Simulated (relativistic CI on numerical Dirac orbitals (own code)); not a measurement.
**Energy levels of At L**

These numbers are calculated, not measured: Dirac-Coulomb-Breit CI, KLI orbitals optimised for each configuration, a model potential for QED, unscaled Slater integrals (own radial code, finite nucleus).

CI space (outside the closed core [Ar] 3d10): 4s²4p⁶, 4s²4p⁵4d, 4s²4p⁵4f, 4s4p⁶4d, 4s4p⁶4f, 4p⁶4d4f, 4s²4p⁵5s, 4s²4p⁵5p, 4s²4p⁵5d, 4s4p⁶5s, 4s²4p⁵5f, 4s4p⁶5p, 4s²4p⁵5g, 4s4p⁶5d, 4p⁶4f5s, 4s4p⁶5f, 4s²4p⁵6s, 4s²4p⁵6p, 4s4p⁶5g, 4s²4p⁵6d, 4s²4p⁵6f, 4p⁶4d², 4p⁵4d³, 4p⁵4d²4f, 4p⁵4d²5s, 4p⁵4d²5p, 4p⁶4f², 4p⁵4d4f², 4p⁵4f³, 4p⁵4f²5s, 4p⁵4f²5p, 4p⁶4d5s, 4p⁵4d4f5s, 4p⁵4d5s², 4p⁵4d5s5p. Double excitations out of closed p, d and f shells are left out; levels of such configurations are missing from the list, as are those of other unlisted configurations, and high levels can miss mixing partners. These lack a partner that the ground configuration has and come out too high: 4s²4p⁵5d, 4s²4p⁵5f, 4s²4p⁵5g, 4s²4p⁵6s, 4s²4p⁵6p.

```
No.  Configuration  Term  J   E (eV)    %  Next component (%)  Lifetime (s)        jj configuration (%)
  1         4s²4p⁶    ¹S  0     0.00  100                                                  closed (100)
  2       4s²4p⁵4d   ³P°  0   187.97  100                                           4p3/2^3 4d3/2 (100)
  3       4s²4p⁵4d   ³P°  1   194.52   69              30 ³D°      8.86e-11          4p3/2^3 4d3/2 (96)
  4       4s²4p⁵4d   ³F°  3   197.30   56              36 ¹F°      2.96e-02         4p3/2^3 4d3/2 (100)
  5       4s²4p⁵4d   ³D°  2   199.17   53              19 ³F°      1.81e-03         4p3/2^3 4d3/2 (100)
  6       4s²4p⁵4d   ³F°  4   233.36  100                          3.61e-06         4p3/2^3 4d5/2 (100)
  7       4s²4p⁵4d   ¹D°  2   236.60   47              43 ³P°      2.26e-06         4p3/2^3 4d5/2 (100)
  8       4s²4p⁵4d   ³D°  3   243.27   70              29 ¹F°      2.07e-06         4p3/2^3 4d5/2 (100)
  9       4s²4p⁵4d   ¹P°  1   264.50   50              30 ³D°      6.56e-13          4p3/2^3 4d5/2 (93)
 10       4s²4p⁵4d   ³F°  2   389.95   73              22 ¹D°      1.40e-08   4p1/2 4p3/2^4 4d3/2 (100)
 11       4s²4p⁵4d   ¹P°  1   415.30   49              40 ³D°      1.86e-13    4p1/2 4p3/2^4 4d3/2 (97)
 12       4s²4p⁵4d   ³P°  2   431.60   45              38 ³D°      1.39e-08   4p1/2 4p3/2^4 4d5/2 (100)
 13       4s²4p⁵4d   ³F°  3   434.70   42              35 ¹F°      1.33e-08   4p1/2 4p3/2^4 4d5/2 (100)
 14       4s²4p⁵4f    ³D  1   463.91   94        6 4s4p⁶4d ³D      2.56e-12          4p3/2^3 4f5/2 (94)
 15       4s²4p⁵4f    ³D  2   471.25   69               28 ³F      1.90e-12          4p3/2^3 4f5/2 (80)
 16       4s²4p⁵4f    ³G  4   474.20   56               40 ¹G      1.30e-12         4p3/2^3 4f5/2 (100)
 17       4s²4p⁵4f    ³F  3   478.07   55               21 ³G      1.26e-12          4p3/2^3 4f5/2 (96)
 18       4s²4p⁵4f    ³G  5   482.70  100                          1.74e-12         4p3/2^3 4f7/2 (100)
 19       4s²4p⁵4f    ¹F  3   485.68   50               38 ³D      1.95e-12          4p3/2^3 4f7/2 (95)
 20       4s²4p⁵4f    ³F  4   491.27   70               26 ¹G      1.65e-12         4p3/2^3 4f7/2 (100)
 21       4s²4p⁵4f    ¹D  2   493.00   63               27 ³F      1.94e-12          4p3/2^3 4f7/2 (81)
 22        4s4p⁶4d    ³D  1   541.87   94       6 4s²4p⁵4f ³D      2.39e-13               4s 4d3/2 (94)
 23        4s4p⁶4d    ³D  2   544.29   68               28 ¹D      2.74e-13               4s 4d3/2 (95)
 24        4s4p⁶4d    ³D  3   578.33   97       2 4s²4p⁵4f ³F      2.92e-13               4s 4d5/2 (97)
 25        4s4p⁶4d    ¹D  2   588.47   72               27 ³D      2.91e-13               4s 4d5/2 (97)
 26       4s²4p⁵4f    ³G  3   668.80   72               20 ¹F      1.28e-12   4p1/2 4p3/2^4 4f5/2 (100)
 27       4s²4p⁵4f    ³F  2   677.13   44               36 ¹D      1.20e-12    4p1/2 4p3/2^4 4f5/2 (99)
 28       4s²4p⁵4f    ³D  3   682.13   51               30 ³F      1.22e-12    4p1/2 4p3/2^4 4f7/2 (98)
 29       4s²4p⁵4f    ³G  4   682.45   40               34 ¹G      1.74e-12   4p1/2 4p3/2^4 4f7/2 (100)
 30        4s4p⁶4f   ³F°  2   816.23  100                          2.67e-13              4s 4f5/2 (100)
 31        4s4p⁶4f   ³F°  3   818.18   80              20 ¹F°      2.55e-13               4s 4f5/2 (94)
 32        4s4p⁶4f   ³F°  4   827.44  100                          2.66e-13              4s 4f7/2 (100)
 33        4s4p⁶4f   ¹F°  3   832.46   80              20 ³F°      2.68e-13               4s 4f7/2 (94)
 34       4s²4p⁵5s   ³P°  2  1000.87  100                          1.05e-10            4p3/2^3 5s (100)
 35       4s²4p⁵5s   ¹P°  1  1003.34   66              34 ³P°      1.09e-13            4p3/2^3 5s (100)
 36       4s²4p⁵5p    ³P  1  1064.47   48               33 ³S      1.35e-13         4p3/2^3 5p1/2 (100)
 37       4s²4p⁵5p    ³D  2  1065.65   51               33 ¹D      1.35e-13         4p3/2^3 5p1/2 (100)
 38         4p⁶4d²    ³F  2  1081.98   73               23 ¹D                              4d3/2^2 (99)
 39         4p⁶4d²    ³P  0  1093.32   69               30 ¹S                              4d3/2^2 (98)
 40         4p⁶4d²    ³F  3  1120.90   99       1 4p⁵4d²4f ³F                          4d3/2 4d5/2 (99)
 41         4p⁶4d²    ³P  2  1126.15   50               29 ¹D                          4d3/2 4d5/2 (99)
 42         4p⁶4d²    ¹G  4  1127.77   71               29 ³F                          4d3/2 4d5/2 (98)
 43         4p⁶4d²    ³P  1  1127.97   99       1 4p⁵4d²4f ³P                          4d3/2 4d5/2 (99)
 44       4s²4p⁵5p    ¹P  1  1150.32   55               36 ³S      1.86e-13          4p3/2^3 5p3/2 (99)
 45       4s²4p⁵5p    ³D  3  1150.52  100                          1.83e-13         4p3/2^3 5p3/2 (100)
 46       4s²4p⁵5p    ³P  2  1154.54   67               33 ¹D      1.79e-13         4p3/2^3 5p3/2 (100)
 47       4s²4p⁵5p    ¹S  0  1163.74   61               39 ³P      1.96e-13         4p3/2^3 5p3/2 (100)
 48         4p⁶4d²    ³F  4  1164.02   71               29 ¹G                              4d5/2^2 (98)
 49         4p⁶4d²    ¹D  2  1168.27   47               46 ³P                              4d5/2^2 (99)
 50         4p⁶4d²    ¹S  0  1180.60   69               30 ³P                              4d5/2^2 (98)
 51       4s²4p⁵5s   ³P°  0  1196.95   98      1 4s²4p⁵5d ³P°      2.99e-11       4p1/2 4p3/2^4 5s (98)
 52       4s²4p⁵5s   ³P°  1  1198.63   65              34 ¹P°      3.00e-13       4p1/2 4p3/2^4 5s (99)
 53       4s²4p⁵5d   ³P°  0  1246.47   98      1 4s²4p⁵5s ³P°      4.49e-13          4p3/2^3 5d3/2 (98)
 54       4s²4p⁵5d   ³P°  1  1249.34   63              33 ³D°      2.63e-13          4p3/2^3 5d3/2 (98)
 55       4s²4p⁵5d   ³F°  3  1250.10   53              41 ¹F°      4.55e-13         4p3/2^3 5d3/2 (100)
 56       4s²4p⁵5d   ³D°  2  1252.43   55              18 ³F°      4.40e-13         4p3/2^3 5d3/2 (100)
 57       4s²4p⁵5p    ³D  1  1261.35   73               24 ¹P      1.37e-13   4p1/2 4p3/2^4 5p1/2 (100)
 58       4s²4p⁵5d   ³F°  4  1267.61  100                          6.39e-13         4p3/2^3 5d5/2 (100)
 59       4s²4p⁵5d   ¹D°  2  1269.02   49              41 ³P°      6.20e-13          4p3/2^3 5d5/2 (99)
 60       4s²4p⁵5d   ¹P°  1  1269.19   64              20 ³P°      4.42e-14          4p3/2^3 5d5/2 (98)
 61         4p⁵4d³   ³D°  2  1269.90   27              20 ⁵F°                      4p3/2^3 4d3/2^3 (96)
 62       4s²4p⁵5p    ³P  0  1271.01   61               39 ¹S      1.43e-13   4p1/2 4p3/2^4 5p1/2 (100)
 63       4s²4p⁵5d   ³D°  3  1271.48   72              26 ¹F°      6.24e-13         4p3/2^3 5d5/2 (100)
 64         4p⁵4d³   ⁵D°  1  1272.54   28              21 ³P°                      4p3/2^3 4d3/2^3 (93)
 65         4p⁵4d³   ⁵D°  0  1274.38   50              44 ³P°                      4p3/2^3 4d3/2^3 (96)
 66         4p⁵4d³   ³F°  3  1276.30   25              17 ³G°                      4p3/2^3 4d3/2^3 (97)
 67         4p⁵4d³   ⁵F°  3  1303.83   37              25 ⁵D°                4p3/2^3 4d3/2^2 4d5/2 (97)
 68         4p⁵4d³   ⁵S°  2  1306.79   30              22 ³P°                4p3/2^3 4d3/2^2 4d5/2 (96)
 69         4p⁵4d³   ⁵G°  4  1307.46   32              25 ⁵F°                4p3/2^3 4d3/2^2 4d5/2 (97)
 70         4p⁵4d³   ⁵D°  2  1309.61   38              37 ³F°                4p3/2^3 4d3/2^2 4d5/2 (95)
```

Energies count from the lowest computed level; ° marks odd parity; lifetimes are radiative, by E1, M1, E2, M2, E3 decay to levels of this space only; some are left blank where a channel outside the calculation adds to the decay or the decay crosses a small, uncertain gap. Filled j subshells are mostly left out of the jj labels.

The mean weight of the leading LS term, summed over parents, in these 70 levels is 66 %, and that of the leading jj configuration (from the same eigenvectors) 98 %, so jj coupling describes them better and the LS labels are nominal.

At this charge energies of transitions that change n are usually good to better than 1 %, and those within a shell (Δn = 0) to a few per cent.

LS names give the leading component of a level, which can be under half, so a name can repeat, a term be missing and a line seem to break the LS rules.

The run behind this took 6.8 s (wall time) on one thread of Arm Neoverse N1. The host was shared with other jobs.
